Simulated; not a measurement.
All-electron atom: Bh80+ in [Ar] 3d7 4s2 (not the ground configuration).

Calculated with a radial shooting solver on a logarithmic mesh with Libxc functionals: scalar-relativistic Kohn-Sham, r2SCAN, spin-polarised, spherical densities, finite nucleus; open shells are filled with parallel spins first (spin-orbit coupling, left out, can overturn this in heavy ions); meta-GGA in the generalised Kohn-Sham scheme; Fermi nuclear charge, rms radius 5.97 fm (estimated from 0.836 A^(1/3) + 0.57 fm).

Energy parts (hartree):
part                       energy
total                 -34346.4645
kinetic                45592.0289
electron-nucleus      -83602.0098
Hartree                 4036.2800
exchange-correlation    -372.7635

Orbitals (lengths in bohr, moments of r in powers of bohr; <r^-3> diverges for s and p1/2; r(90%) holds 90 % of the orbital's charge):
orbital  occ.  eigenvalue (hartree)  <r^-3>       <r^4>      <r^2>  r(90%)
1s up       1             -6483.856       -   8.304e-08  0.0001649  0.0202
1s down     1             -6483.855       -   8.304e-08  0.0001649  0.0202
2s up       1             -1476.634       -  0.00001028   0.002396  0.0705
2s down     1             -1475.729       -  0.00001026   0.002394  0.0704
2p up       3             -1196.234   94030  0.00001133   0.002373  0.0721
2p down     3             -1195.384   94180  0.00001130   0.002370  0.0721
3s up       1             -544.4403       -   0.0003271    0.01478   0.167
3s down     1             -543.2078       -   0.0003283    0.01480   0.167
3p up       3             -466.7749   26190   0.0004305    0.01672   0.179
3p down     3             -465.6345   26090   0.0004326    0.01676   0.179
3d up       5             -419.0873    2489   0.0003209    0.01383   0.167
3d down     2             -417.6338    2483   0.0003235    0.01387   0.168
4s up       1             -273.0115       -    0.004280    0.05558   0.314
4s down     1             -272.6576       -    0.004304    0.05574   0.315

The highest occupied level is 4s down at -7419.4 eV. Summed over all electrons, <r^2> = 0.3576 bohr^2, which gives a Langevin (diamagnetic) susceptibility term of -0.283 x 10^-6 cm^3/mol. The electron density at the nucleus is 2.573e+07 e/bohr^3 (large components only). Spin moment in Bohr magnetons: 3. The density falls to 0.001 e/bohr^3 at r = 0.57 bohr. The spin density at the nucleus is 255 e/bohr^3 (1s -63, 2s -2150, 3s 1591, 4s 876).

The calculation behind this took 0.15 s on one thread (processor not recorded).
